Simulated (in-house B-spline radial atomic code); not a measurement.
No: [Rn] 5f14 7s1 (7g9/2)1 (an excited or competing configuration)

Computed with an all-electron radial atomic-structure program (B-spline basis): Dirac-Hartree-Fock, average of the jj configuration, Fermi nucleus of rms radius 5.89892 fm.

Screening seen three ways: the hydrogenic charge with the same mean radius, Z_r = [3n² - l(l+1)]/(2<r>), the one with the same energy, Z_e = n√(-2ε), and Slater's rules. Values are occupation-weighted means over j. An effective charge above Z reflects the relativistic contraction of the inner shells.

```tsv
shell	electrons	ε (eV)	<r> (bohr)	Z_r	Z_e	Slater
1s	2	-150400	0.01162	129.09	105.14	101.70
2s	2	-29471	0.04783	125.45	93.08	97.85
2p	6	-24178	0.04588	108.99	84.31	97.85
3s	2	-7772.4	0.1252	107.79	71.70	90.75
3p	6	-6296.3	0.1308	95.59	64.54	90.75
3d	10	-4923.8	0.1217	86.27	57.07	80.85
4s	2	-2145.5	0.2699	88.92	50.23	74.25
4p	6	-1651.5	0.2922	78.71	44.07	74.25
4d	10	-1137.3	0.3049	68.87	36.57	62.85
4f	14	-665.91	0.2943	61.15	27.98	51.45
5s	2	-517.87	0.5504	68.13	30.85	44.35
5p	6	-354.61	0.6194	58.93	25.53	44.35
5d	10	-175.83	0.7225	47.75	17.97	30.85
6s	2	-82.191	1.228	43.99	14.75	12.35
6p	6	-40.826	1.548	34.23	10.39	12.35
5f	14	-20.066	1.038	30.36	6.07	19.45
7s	1	-11.364	3.607	20.38	6.40	3.20
7g	1	-0.27768	63.49	1.00	1.00	-
```

The least bound orbital is 7g9/2 at -0.2777 eV, and it is also the most diffuse (<r> = 63.49 bohr).

For the 1s electron the small component carries 16.3 % of the norm, the zero-frequency Breit interaction raises the level by 739.1 eV, self-energy by 541.3 eV, and vacuum polarisation lowers it by 159.3 eV.

Time and hardware: the run behind this took 9.5 s on one thread (processor not recorded).
